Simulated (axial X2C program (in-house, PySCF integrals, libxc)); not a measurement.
**Estimating the spin–orbit splitting of the π levels of GaAt**

All values were computed with an in-house relativistic program for diatomic molecules. Spin-free means the one-electron spin-free X2C Hamiltonian; two-component (2c) means X2C with spin–orbit coupling and atomic mean-field two-electron Coulomb and Gaunt terms, so the difference of the two also holds small scalar two-electron terms. Basis: At dyall-cv3z [12s14p10d5f1g], Ga dyall-cv3z [9s9p7d4f1g] (cores contracted in-house); Gaussian nuclei, density fitting, unrestricted open shells. Masses: At 209.987 u, Ga 68.926 u.

Hartree–Fock at 2.702 Å, closed shell. Valence p splittings ε(p3/2) − ε(p1/2) of spherical Dirac–Hartree–Fock atoms with fractionally filled p shells: At 6p 3.442 eV.

```json
{"filled π level (eV), spin-free": "-9.28", "At p share": "0.91", "Ga p share": "0.05"}
```

Question: In first order a p shell splits by 3ζ/2 and a π orbital by ζ. Estimate the splitting of each π level from the shares.

Answer: level -9.28 eV: (2/3) × (0.91 × 3.442) = 2.09 eV.

The two-component Hartree–Fock calculation gives:

| ε(ω = 1/2) (eV) | σ share of it | ε(ω = 3/2) (eV) | splitting (eV) | estimate (eV) |
| --- | --- | --- | --- | --- |
| -11.114 | 0.31 | -8.348 | 2.77 | 2.09 |

The estimate leaves out the mixing of π1/2 with σ1/2 levels, which pushes the ω = 1/2 spinor up or down, the d and f parts of the orbital, small shares of the strongly split outer-core p shell of a metal, the Gaunt term (absent from the atomic values), and the change of the atomic p orbitals with charge; Löwdin shares depend on the basis.

Timing: 3 timed runs behind this (inputs of 2 atoms) took 3.5 to 29 s of wall time each, on one thread of Arm Neoverse V2. The hosts were shared, so the times are rough.
